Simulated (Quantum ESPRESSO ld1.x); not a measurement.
The numbers below are computed, except where a source is named.
Ac3+, configuration [Rn].

Code: ld1.x of Quantum ESPRESSO 7.5. Model: scalar-relativistic Kohn-Sham, LDA (Slater exchange, Perdew-Zunger correlation), spin-unpolarised, spherical densities, point nucleus.

Energy parts (eV):
part                      energy
total                  -699047.7
kinetic                 812040.5
electron-nucleus      -1759606.3
Hartree                 260252.6
exchange-correlation    -11734.4

Orbitals (lengths in bohr, moments of r in powers of bohr; <r^-3> diverges for s and p1/2; r(max) is where P^2 peaks):
orbital	occ.	eigenvalue (eV)	r(max)	<r^4>	<r^-3>	<r^2>
1s	2	-107066	0.0086	2.330e-07	-	0.0002870
2s	2	-19784.6	0.051	0.00003244	-	0.004308
2p	6	-16616.3	0.043	0.00002867	41300	0.003793
3s	2	-4949.95	0.143	0.001150	-	0.02762
3p	6	-4063.23	0.145	0.001341	9887	0.02928
3d	10	-3255.37	0.119	0.001032	1131	0.02432
4s	2	-1245.71	0.321	0.02376	-	0.1288
4p	6	-955.765	0.342	0.03263	2553	0.1494
4d	10	-651.172	0.345	0.04167	263.9	0.1641
4f	14	-323.234	0.301	0.05186	57.71	0.1688
5s	2	-284.969	0.675	0.4557	-	0.5689
5p	6	-197.173	0.749	0.7582	576.0	0.7263
5d	10	-102.193	0.858	1.681	46.85	1.049
6s	2	-62.5035	1.46	11.17	-	2.801
6p	6	-41.4596	1.74	24.70	94.96	4.128
5f	0	-21.1907	1.24	24.02	3.601	3.466
7s	0	-20.4820	3.24	235.6	-	13.05

The highest occupied level is 6p at -41.460 eV. The density falls to 0.001 e/bohr^3 at r = 3.69 bohr. Summed over all electrons, <r^2> = 52.02 bohr^2, which gives a Langevin (diamagnetic) susceptibility term of -41.2 x 10^-6 cm^3/mol. For comparison, the ionisation energy in NIST's Atomic Spectra Database is 45 eV (semi-empirical). In exact Kohn-Sham theory the highest level is minus the ionisation energy, but local and semilocal functionals leave it too shallow, through self-interaction and a potential that decays too fast; potentials with the right tail come closer.

Beside tabulated values, note that scalar-relativistic runs lack spin-orbit coupling.

The run behind this took 1.4 s on one thread (processor not recorded).
